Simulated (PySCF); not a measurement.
ECD: `C#C[C@@H](Br)[C@H](F)C=C`, C6H6BrF

Molfile (atoms numbered from 1):
```
C6H6BrF
     RDKit          3D

 14 13  0  0  0  0  0  0  0  0999 V2000
    2.6386   -0.8281    0.1756 C   0  0  0  0  0  0  0  0  0  0  0  0
    1.8103    0.0359    0.1619 C   0  0  0  0  0  0  0  0  0  0  0  0
    0.8036    1.0616    0.1097 C   0  0  1  0  0  0  0  0  0  0  0  0
    0.4564    1.5685   -1.7699 Br  0  0  0  0  0  0  0  0  0  0  0  0
   -0.5336    0.6257    0.7372 C   0  0  2  0  0  0  0  0  0  0  0  0
   -0.3341    0.5474    2.1027 F   0  0  0  0  0  0  0  0  0  0  0  0
   -1.0005   -0.6970    0.2119 C   0  0  0  0  0  0  0  0  0  0  0  0
   -1.9349   -0.8211   -0.7107 C   0  0  0  0  0  0  0  0  0  0  0  0
    3.3737   -1.5752    0.2103 H   0  0  0  0  0  0  0  0  0  0  0  0
    1.1601    1.9738    0.5976 H   0  0  0  0  0  0  0  0  0  0  0  0
   -1.2858    1.4101    0.5799 H   0  0  0  0  0  0  0  0  0  0  0  0
   -0.4902   -1.5508    0.6343 H   0  0  0  0  0  0  0  0  0  0  0  0
   -2.2274   -1.7849   -1.0884 H   0  0  0  0  0  0  0  0  0  0  0  0
   -2.4370    0.0336   -1.1343 H   0  0  0  0  0  0  0  0  0  0  0  0
  1  2  3  0
  2  3  1  0
  3  4  1  0
  3  5  1  0
  5  6  1  0
  5  7  1  0
  7  8  2  0
  1  9  1  0
  3 10  1  1
  5 11  1  1
  7 12  1  0
  8 13  1  0
  8 14  1  0
M  END
```

Method: TDDFT wB97X-D/aug-cc-pVDZ circular dichroism and optical rotation, one conformer, gas phase (PySCF 2.14.0). Geometry: GFN2-xTB.

The molecule is flexible and this is one conformer; a measurement averages over conformers. The calculation is non-relativistic, which matters for the atoms heavier than Zn.

Question: Assign R or S to each stereocentre.

Answer: C3 R, C5 R.

Question: Which excitations and rotatory strengths does the calculation give?

Answer: Rotatory strengths R in 10⁻⁴⁰ esu² cm², velocity form and length form (origin at the centre of mass); f in length form.
```tsv
state	E (eV)	λ (nm)	f	R (velocity)	R (length)	main
1	5.49	226	0.0001	+1.4	+1.4	HOMO−2→LUMO 0.46, HOMO→LUMO 0.30
2	5.59	222	0.021	+0.1	-0.1	HOMO−1→LUMO 0.64, HOMO−4→LUMO 0.12
3	5.82	213	0.003	-7.2	-7.6	HOMO−3→LUMO 0.47, HOMO−2→LUMO 0.22
4	6.31	196	0.065	-6.8	-6.4	HOMO−4→LUMO 0.30, HOMO−3→LUMO 0.25
5	6.63	187	0.007	+4.9	+4.8	HOMO→LUMO 0.29, HOMO−4→LUMO 0.27
6	6.73	184	0.001	-2.8	-2.8	HOMO−1→LUMO+9 0.18, HOMO−1→LUMO+7 0.13
7	7.23	171	0.179	+47.1	+48.4	HOMO→LUMO+4 0.39, HOMO→LUMO+2 0.27
8	7.39	168	0.032	-52.0	-52.3	HOMO−2→LUMO+4 0.31, HOMO−2→LUMO+2 0.22
9	7.43	167	0.003	+29.5	+30.2	HOMO−1→LUMO+1 0.36, HOMO−1→LUMO+2 0.15
10	7.47	166	0.031	+38.6	+38.7	HOMO→LUMO+3 0.29, HOMO→LUMO+1 0.26
11	7.61	163	0.017	-26.7	-26.6	HOMO→LUMO+2 0.20, HOMO→LUMO+4 0.13
12	7.68	161	0.190	-58.9	-59.2	HOMO−1→LUMO+4 0.15, HOMO−1→LUMO+2 0.10
13	7.71	161	0.059	-2.2	-2.3	HOMO−3→LUMO+1 0.24, HOMO−2→LUMO+1 0.23
14	7.78	159	0.109	-47.2	-47.5	HOMO−1→LUMO+4 0.38, HOMO−1→LUMO+1 0.12
15	7.84	158	0.015	-15.6	-15.6	HOMO−4→LUMO+1 0.15, HOMO−1→LUMO+4 0.14
16	7.88	157	0.051	+30.3	+30.6	HOMO−1→LUMO+2 0.14, HOMO−3→LUMO+2 0.11
```

Among the states computed, the strongest CD band (largest |R|) is state 12. The largest dissymmetry factor in size, g = 4R/(D+G), with D and G the electric and magnetic dipole strengths, is +0.1 for state 9 (velocity form, f = 0.003), among bands with |R| over 0.5. The mirror image has the same energies and oscillator strengths and all R with the opposite sign.

Run time: the PySCF run behind this (14 atoms in its input) took 3.2 min (wall time) on one thread of Arm Neoverse V1, with a peak memory of 1.2 GiB. The host was shared with other jobs.
